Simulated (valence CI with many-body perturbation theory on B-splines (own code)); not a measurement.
Values are calculated unless marked as measured or tabulated.
## Level structure of Rn LXXII

Method: configuration interaction combined with many-body perturbation theory (CI+MBPT): five valence electrons over a frozen Dirac-Fock core [Ne], radial functions for each j: 11 s, 11 p, 10 d, 8 f, 5 g, 2 h, with the one-electron correlation potential Σ1 (screened to all orders), the two-electron term Σ2, the three-electron term Σ3, Breit, model QED; selected single and double excitations, second order for the rest, scaled by the run's own slope (own B-spline code, finite nucleus).

The last digits are not significant, and no measured levels were compared; by estimate large intervals hold to a few tenths of a per cent, small ones and those within an open d or f shell to about a per cent. Among the levels kept, up to 3200 cm⁻¹ of a level comes from second order outside the variational space, and about a tenth of that is noise between levels of different J, which matters for small intervals.

Levels 1 to 45 of 171, with energies above the lowest level, (3s^2 3p1/2^2 3p3/2) J=3/2. "Leading %" is the weight of the configuration and term that name the level; weights of strongly mixed levels are sums over their largest components and can fall short. In the jj column 3d3/2^4 stands for four electrons in 3d with j = 3/2.

```tsv
No.	Configuration	Term	J	E (× 10³ cm⁻¹)	Leading %	Second component	g	Leading jj
1	3s²3p³	²P°	3/2	0.00	49	27 % 3s²3p³ ²D°	1.327	3s^2 3p1/2^2 3p3/2 (100 %)
2	3s²3p²3d	²D	3/2	2250.1	42	33 % 3s²3p²3d ⁴F	0.775	3s^2 3p1/2^2 3d3/2 (100 %)
3	3s²3p²3d	²D	5/2	3701.7	35	19 % 3s²3p²3d ⁴D	1.186	3s^2 3p1/2^2 3d5/2 (99 %)
4	3s²3p³	⁴S°	3/2	5821.4	55	44 % 3s²3p³ ²D°	1.450	3s^2 3p1/2 3p3/2^2 (100 %)
5	3s²3p³	²D°	5/2	5931.6	99		1.180	3s^2 3p1/2 3p3/2^2 (99 %)
6	3s²3p³	²P°	1/2	6083.9	99		0.639	3s^2 3p1/2 3p3/2^2 (99 %)
7	3s3p⁴	⁴P	5/2	7626.5	65	29 % 3s3p⁴ ²D	1.444	3s 3p1/2^2 3p3/2^2 (94 %)
8	3s3p⁴	²P	3/2	7888.0	30	20 % 3s3p⁴ ²D	1.132	3s 3p1/2^2 3p3/2^2 (58 %)
9	3s3p⁴	²S	1/2	7930.8	53	21 % 3s3p⁴ ⁴P	1.949	3s 3p1/2^2 3p3/2^2 (81 %)
10	3s²3p²3d	⁴F	5/2	8039.2	47	43 % 3s²3p²3d ²F	0.955	3s^2 3p1/2 3p3/2 3d3/2 (99 %)
11	3s²3p²3d	⁴D	1/2	8076.2	78	14 % 3s²3p²3d ²P	0.255	3s^2 3p1/2 3p3/2 3d3/2 (98 %)
12	3s²3p²3d	⁴F	3/2	8085.8	29	27 % 3s²3p²3d ⁴D	0.903	3s^2 3p1/2 3p3/2 3d3/2 (87 %)
13	3s²3p²3d	²G	7/2	8156.3	56	25 % 3s²3p²3d ²F	1.004	3s^2 3p1/2 3p3/2 3d3/2 (99 %)
14	3s²3p²3d	²D	5/2	8458.0	37	25 % 3s²3p²3d ²F	1.138	3s^2 3p1/2 3p3/2 3d3/2 (95 %)
15	3s²3p²3d	²P	1/2	8576.9	34	28 % 3s²3p²3d ⁴P	1.655	3s^2 3p1/2 3p3/2 3d3/2 (84 %)
16	3s²3p²3d	²D	3/2	8599.6	25	20 % 3s²3p²3d ⁴P	1.200	3s^2 3p1/2 3p3/2 3d3/2 (71 %)
17	3s²3p²3d	⁴D	7/2	9356.6	48	37 % 3s²3p²3d ⁴F	1.297	3s^2 3p1/2 3p3/2 3d5/2 (100 %)
18	3s²3p²3d	²G	9/2	9478.9	64	35 % 3s²3p²3d ⁴F	1.171	3s^2 3p1/2 3p3/2 3d5/2 (100 %)
19	3s²3p²3d	²P	3/2	9489.9	47	23 % 3s²3p²3d ⁴P	1.314	3s^2 3p1/2 3p3/2 3d5/2 (98 %)
20	3s²3p²3d	²F	5/2	9522.9	40	24 % 3s²3p²3d ²D	1.102	3s^2 3p1/2 3p3/2 3d5/2 (99 %)
21	3s²3p²3d	²D	5/2	9693.0	40	38 % 3s²3p²3d ⁴P	1.283	3s^2 3p1/2 3p3/2 3d5/2 (97 %)
22	3s²3p²3d	²F	7/2	9721.2	66	17 % 3s²3p²3d ⁴F	1.126	3s^2 3p1/2 3p3/2 3d5/2 (99 %)
23	3s²3p²3d	²D	3/2	9806.9	60	23 % 3s²3p²3d ²P	0.931	3s^2 3p1/2 3p3/2 3d5/2 (99 %)
24	3s²3p²3d	²P	1/2	9839.4	55	37 % 3s²3p²3d ²S	1.218	3s^2 3p1/2 3p3/2 3d5/2 (98 %)
25	3s3p³3d	⁴D°	5/2	9841.6	29	17 % 3s3p³3d ⁶D°	1.237	3s 3p1/2^2 3p3/2 3d3/2 (97 %)
26	3s3p³3d	⁴D°	3/2	9860.3	28	20 % 3s3p³3d ⁶D°	1.221	3s 3p1/2^2 3p3/2 3d3/2 (97 %)
27	3s3p³3d	⁴P°	1/2	9887.1	47	26 % 3s3p³3d ⁶D°	2.289	3s 3p1/2^2 3p3/2 3d3/2 (98 %)
28	3s3p³3d	²F°	7/2	9951.5	25	22 % 3s3p³3d ⁴F°	1.214	3s 3p1/2^2 3p3/2 3d3/2 (97 %)
29	3s3p³3d	²D°	3/2	10119	20	12 % 3s3p³3d ⁴D°	1.006	3s 3p1/2^2 3p3/2 3d3/2 (83 %)
30	3s²3p3d²	⁴G°	5/2	10197	18	18 % 3s3p³3d ²F°	0.845	3s 3p1/2^2 3p3/2 3d3/2 (64 %)
31	3s3p³3d	⁴D°	1/2	10258	40	26 % 3s3p³3d ²P°	0.546	3s 3p1/2^2 3p3/2 3d3/2 (85 %)
32	3s²3p3d²	⁴G°	5/2	10456	32	23 % 3s²3p3d² ²F°	0.815	3s^2 3p1/2 3d3/2^2 (63 %)
33	3s²3p3d²	²P°	1/2	10868	40	32 % 3s²3p3d² ⁴D°	0.632	3s^2 3p1/2 3d3/2^2 (84 %)
34	3s²3p3d²	²D°	3/2	10910	35	27 % 3s²3p3d² ⁴F°	0.798	3s^2 3p1/2 3d3/2^2 (82 %)
35	3s3p³3d	⁴F°	9/2	11155	50	26 % 3s3p³3d ⁶D°	1.328	3s 3p1/2^2 3p3/2 3d5/2 (99 %)
36	3s3p³3d	⁴D°	5/2	11327	29	20 % 3s3p³3d ⁴P°	1.358	3s 3p1/2^2 3p3/2 3d5/2 (97 %)
37	3s3p³3d	⁴D°	7/2	11393	33	20 % 3s3p³3d ²F°	1.264	3s 3p1/2^2 3p3/2 3d5/2 (94 %)
38	3s3p³3d	²D°	3/2	11431	35	17 % 3s3p³3d ⁴D°	1.113	3s 3p1/2^2 3p3/2 3d5/2 (93 %)
39	3s3p³3d	²F°	7/2	11546	29	17 % 3s3p³3d ⁴D°	1.172	3s 3p1/2^2 3p3/2 3d5/2 (85 %)
40	3s3p³3d	²P°	1/2	11653	47	31 % 3s3p³3d ⁴D°	0.720	3s 3p1/2^2 3p3/2 3d5/2 (96 %)
41	3s3p³3d	²D°	5/2	11678	16	10 % 3s²3p3d² ⁴F°	1.102	3s 3p1/2^2 3p3/2 3d5/2 (71 %)
42	3s3p³3d	²P°	3/2	11705	19	12 % 3s3p³3d ⁴P°	1.345	3s 3p1/2^2 3p3/2 3d5/2 (82 %)
43	3s²3p3d²	⁴G°	7/2	11765	52	15 % 3s²3p3d² ²G°	1.011	3s^2 3p1/2 3d3/2 3d5/2 (96 %)
44	3s²3p3d²	²D°	5/2	11807	23	19 % 3s²3p3d² ⁴G°	1.041	3s^2 3p1/2 3d3/2 3d5/2 (91 %)
45	3s²3p3d²	⁴D°	3/2	11865	42	19 % 3s²3p3d² ²D°	1.142	3s^2 3p1/2 3d3/2 3d5/2 (97 %)
```

The ionisation energy to 3s²3p² ³P0 of the next ion comes out as 8715.1 eV (NIST: 8710 ± 60 eV (theoretical)). All 171 levels together are meant to be complete up to 18762 × 10³ cm⁻¹.

Time and hardware: the run behind this took 2.7 min on one thread of Arm Neoverse V2. The host was shared, so the time is rough.
